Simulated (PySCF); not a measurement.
Ga2GeH6O4

Ga2GeH6O4 is a molecule, neutral, singlet. The structure, one conformer, was relaxed in the gas phase by PBE0-D3(BJ)/def2-SVP. No frequency run checks that it is a minimum.

SMILES: [OH][Ga]([OH])[O][Ga]([OH])[GeH3]

```xyz
13

O    -2.270   -2.343   -0.200
Ga   -1.357   -1.263   -1.270
O    -1.010   -1.859   -2.902
O    -0.844    0.355   -0.767
Ga    0.233    1.267    0.321
O    -0.108    3.017    0.330
Ge    2.012    0.338    1.668
H    -2.468   -1.950    0.656
H    -0.558   -1.206   -3.446
H    -0.832    3.264   -0.256
H     3.119   -0.220    0.755
H     2.617    1.406    2.592
H     1.475   -0.824    2.525
```
Atom numbers follow the order of the file, from 1.

Shieldings: GIAO PBE0/pcSseg-1. Shifts are against computed references at the same level: H TMS (σ 31.27 ppm). Core levels by delta-SCF with SCAN, pcX-2 on the ionised atom and pcseg-1 elsewhere, spin-free X2C; from the vacuum level, for chosen atoms.

(1) Give the shieldings and core levels atom by atom.

(2) Which of O1, O3, O4, O6 holds its core electrons tightest, and by how much against the loosest?

(3) By CAM-B3LYP/def2-SVPD (TDDFT singlets, Tamm-Dancoff triplets, ionisation by delta-SCF), where does absorption start, and what does vertical ionisation take?

## Answers

(1) 
```
      atoms   bonded to  σ (ppm)  δ (ppm)  core level (eV)
         O1  1 Ga + 1 H    299.8        -        1s 538.07
        Ga2         3 O   1494.3        -                -
         O3  1 Ga + 1 H    303.4        -        1s 538.05
         O4        2 Ga    204.0        -        1s 536.68
        Ga5  1 Ge + 2 O   1412.2        -                -
         O6  1 Ga + 1 H    239.2        -        1s 537.55
        Ge7  1 Ga + 3 H   1721.5        -                -
         H8         1 O    30.08     1.19                -
         H9         1 O    30.02     1.25                -
        H10         1 O    28.72     2.55                -
H11 H12 H13        1 Ge    27.80     3.46                -
```

Values are those of this one static structure, with the three H of a rotating XH3 group averaged; atoms that internal rotation interchanges would show their mean in an NMR spectrum.

(2) O1 (bonded to 1 Ga + 1 H), by 1.39 eV over O4 (bonded to 2 Ga).

(3) The lowest singlet lies at 5.97 eV (f 0.022), the strongest of the first 6 at 6.88 eV (f 0.246), the lowest triplet at 5.25 eV; vertical ionisation takes 10.32 eV.

Shieldings and excitations lack spin-orbit coupling, which matters at and next to atoms heavier than Zn.

The 3 runs behind this took 12 min in all, one thread each of Arm Neoverse V2 on a shared host, launched as `OMP_NUM_THREADS=1 python cluster_run.py task.json out`.
